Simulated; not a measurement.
Relaxation of CH₄AlFSi (8 atoms, charge 0, multiplicity 1), to a largest force component of 0.02 eV/Å in at most 40 steps.

Computed with an electronic-structure code, RKS PBE0-D4/def2-SVP.

```xyz
8
Properties=species:S:1:pos:R:3:forces:R:3
F -0.824 0.048 3.054 1.12 0.44 -2.74
Al -0.345 0.073 1.321 -1.32 -1.04 1.86
C 0.720 0.643 -0.218 3.02 2.22 1.71
Si -0.305 -0.626 -0.966 -3.17 -1.31 0.59
H 1.818 0.320 -0.180 -1.01 0.77 -0.20
H 0.563 1.690 -0.564 0.47 -0.40 -0.19
H -1.635 -0.184 -1.520 0.51 -0.21 -0.42
H 0.100 -2.022 -0.982 0.39 -0.48 -0.60
```

Q: Where does it end, and by what steps?

A: The run converged. The force dipped under the threshold on the way, but the program's further checks kept it going. After 17 steps the energy has fallen by 1.229 eV; H8 moved furthest, 0.49 Å.

```tsv
step	energy less start (eV)	largest force component (eV/Å)	accepted
0	0.0000	3.169	yes
1	-0.9296	2.145	yes
2	-1.1329	1.592	yes
3	-1.2148	0.296	yes
4	-1.2245	0.093	yes
5	-1.2253	0.034	yes
6	-1.2256	0.021	yes
7	-1.2257	0.009	yes
8	-1.2257	0.009	yes
9	-1.2258	0.015	yes
10	-1.2261	0.053	yes
11	-1.2265	0.075	yes
12	-1.2270	0.093	yes
13	-1.2279	0.118	yes
14	-1.2282	0.103	yes
15	-1.2290	0.055	yes
16	-1.2291	0.025	yes
17	-1.2291	0.008	yes
```

```xyz
8
Properties=species:S:1:pos:R:3
F -0.658 0.279 3.028
Al -0.382 0.036 1.410
C 0.649 0.678 -0.090
Si -0.480 -0.787 -0.753
H 1.686 0.305 0.036
H 0.683 1.633 -0.633
H -1.599 -0.275 -1.604
H 0.194 -1.926 -1.450
```

Whether the end is a true minimum wasn't checked by a vibrational analysis.

Time of the run: 56 s on 1 thread of AMD EPYC 7R43 64-Core Processor (Zen 3), with other jobs on the host, peak memory 0.16 GiB.
